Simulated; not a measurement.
CH7BOSi can be A, `CB(O)[SiH3]`, or B, `COB[SiH3]`.

Computed with an electronic-structure code on PBE0-D4/def2-TZVP structures; ΔE is electronic, products minus reactants. CBS: MP2 limit from def2 TZ/QZ plus the TZ coupled-cluster correction, frozen cores. Functionals use def2-TZVPP. B3LYP here is the variant with VWN-RPA as its local correlation; programs differ in this. Each species was taken in one conformer, which may not be the lowest.

**Question.** Which is lower in electronic energy at CCSD(T)/CBS, and by how much? (Best estimate.)

**Answer.** The calculation gave: A, by 23.6 kcal/mol.

**Question.** Give E(B) − E(A) in kcal/mol with PBE-D4, B3LYP-D4, MP2/def2-TZVPP, PBE0-D4, B3LYP, LDA (SPW92), r2SCAN-D4. (Estimate.)

**Answer.** Computed: PBE-D4 23.9, B3LYP-D4 22.3, MP2/def2-TZVPP 24.5, PBE0-D4 24.3, B3LYP 21.8, LDA (SPW92) 24.7, r2SCAN-D4 24.4. None reverses the order clearly.

**Question.** Does the order hold for the free energy at 298.15 K (harmonic terms from PBE0-D4)? (An estimate is asked.)

**Answer.** The calculation gave: Yes: G(B) − G(A) = +23.7 kcal/mol, for one conformer each. Modes under 60 cm⁻¹, often nearly free rotors, make the harmonic entropy too high.

Largest T1 diagnostic: 0.014.

In def2-TZVPP, CCSD(T) changes the Hartree–Fock value by +2.9 kcal/mol (the triples alone add +0.2 kcal/mol) and MP2 changes it by +4.4 kcal/mol. Leaving LDA and LC-ωPBE aside and taking each functional with its dispersion term where it has one, the values, not all of them listed here, spread over 3.0 kcal/mol, from BLYP-D4 to B97M-V. LDA lies +1.1 kcal/mol from PBE without D4.

Wall-clock times of runs on species here (11 atoms): BLYP-D4/def2-TZVPP single point (2 runs), 2.2 to 3.1 s each; PBE0-D4/def2-TZVPP single point (2 runs), 2.6 to 3.8 s each; B97M-V/def2-TZVPP single point (2 runs), 7 to 11 s each; CCSD(T)/def2-TZVPP single point (2 runs), 3.2 to 4.9 min each. They ran on 2 threads of Intel Xeon Platinum 8259CL or Intel Xeon Platinum 8488C. The hosts were shared, so the times are rough. The program was a development build.
